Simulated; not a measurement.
The numbers below are computed, except where a source is named.
All-electron atom: Tl2+ in [Xe] 4f14 5d10 6s1.

Level of theory: scalar-relativistic Kohn-Sham, PBE, spin-polarised, spherical densities, finite nucleus; open shells are filled with parallel spins first (spin-orbit coupling, left out, can overturn this in heavy ions); Fermi nuclear charge, rms radius 5.4759 fm (a radial shooting solver on a logarithmic mesh with Libxc functionals).

Energy parts (eV):
part                       energy
total                  -550751.61
kinetic                 619926.71
electron-nucleus      -1371774.70
Hartree                 211376.54
exchange-correlation    -10280.16

Orbitals (lengths in bohr, moments of r in powers of bohr; <r^-3> diverges for s and p1/2):
| orbital | occ. | eigenvalue (eV) | <r^-3> |
|---|---|---|---|
| 1s up | 1 | -85598.69 | - |
| 1s down | 1 | -85598.66 | - |
| 2s up | 1 | -15256.68 | - |
| 2s down | 1 | -15256.67 | - |
| 2p up | 3 | -13129.67 | 28140 |
| 2p down | 3 | -13129.67 | 28140 |
| 3s up | 1 | -3655.356 | - |
| 3s down | 1 | -3655.342 | - |
| 3p up | 3 | -3042.802 | 6497 |
| 3p down | 3 | -3042.789 | 6497 |
| 3d up | 5 | -2406.799 | 795.2 |
| 3d down | 5 | -2406.788 | 795.2 |
| 4s up | 1 | -829.7013 | - |
| 4s down | 1 | -829.6800 | - |
| 4p up | 3 | -628.8144 | 1586 |
| 4p down | 3 | -628.7895 | 1586 |
| 4d up | 5 | -392.9331 | 171.0 |
| 4d down | 5 | -392.9036 | 171.0 |
| 4f up | 7 | -131.9287 | 34.16 |
| 4f down | 7 | -131.8958 | 34.16 |
| 5s up | 1 | -148.7940 | - |
| 5s down | 1 | -148.7468 | - |
| 5p up | 3 | -94.0367 | 284.6 |
| 5p down | 3 | -93.9510 | 285.2 |
| 5d up | 5 | -33.3203 | 18.51 |
| 5d down | 5 | -32.9624 | 18.83 |
| 6s up | 1 | -25.7909 | - |
| 6s down | 0 | -24.8699 | - |

The highest occupied level is 6s up at -25.791 eV. For comparison, the ionisation energy in NIST's Atomic Spectra Database is 29.852 eV (measured). In exact Kohn-Sham theory the highest level is minus the ionisation energy, but local and semilocal functionals leave it too shallow, through self-interaction and a potential that decays too fast; potentials with the right tail come closer. Spin moment in Bohr magnetons: 1.

The run behind this took 0.27 s of wall time on one thread (processor not recorded).
